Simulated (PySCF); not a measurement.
C2H3AlBrCl, SMILES C=[CH][Al]([Cl])[Br].

Geometry optimised at PBE-D3(BJ)/def2-SVP. The structure was generated by enumeration; whether it is a known compound was not checked. One conformer was computed; it need not be the lowest.

Two levels are set side by side: PBE/def2-TZVP (PySCF) and ωB97X/def2-TZVP (PySCF). Same geometry, gas phase. Differences are taken from unrounded values.

| quantity | ωB97X | PBE | PBE minus ωB97X |
|---|---|---|---|
| orbital gap (eV) | 11.04 | 4.69 | -6.34 |
| highest occupied level (eV) | -10.78 | -7.30 | 3.48 |
| lowest empty level (eV) | 0.25 | -2.61 | -2.86 |
| dipole moment (D) | 2.22 | 2.13 | -0.09 |
| mean polarisability (bohr³) | 77.6 | 82.1 | 4.5 |

PBE's occupied levels lie high since its potential decays too fast outside the molecule; exact exchange lowers them and widens the gap. PBE's more diffuse valence density responds more strongly to a field. Differences between two approximate levels are no errors against the true value.

Rough cost on one machine, each run with all the roots and properties that it gave: ωB97X against PBE within a factor of 2.
